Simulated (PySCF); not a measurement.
ClRb, charge +1, doublet, geometry from GFN2-xTB (such geometries of metal compounds can be far from the true shape) (a state made from the parent by changing its charge; the spin is typed, not shown lowest) (core potentials on Rb).

Here is a job for PySCF.
```python
from pyscf import gto, scf, dft

mol = gto.M(
    atom='''
Rb   -0.00000000   -0.00000000   -1.02590000
Cl    0.00000000    0.00000000    2.23284117
''',
    basis='def2-tzvp',
    ecp={'Rb': 'def2-tzvp'},
    charge=1,
    spin=1,
    verbose=4,
)

mf = dft.UKS(mol)
mf.xc = 'pbe'
mf.kernel()
```

What is the computed HOMO energy (PBE/def2-TZVP (PySCF))?

-12.51 eV

Give the Mulliken (on the basis functions themselves) charges in atom order at the level PBE/def2-TZVP.

Rb1 0.94, Cl2 0.06

Estimate the nuclear repulsion energy that PBE/def2-TZVP returns for this input.

24.8452 Eh

Estimate the number of basis functions that PBE/def2-TZVP returns for this input.

70

These values belong to the state on which the SCF converged, which isn't shown to be the lowest.
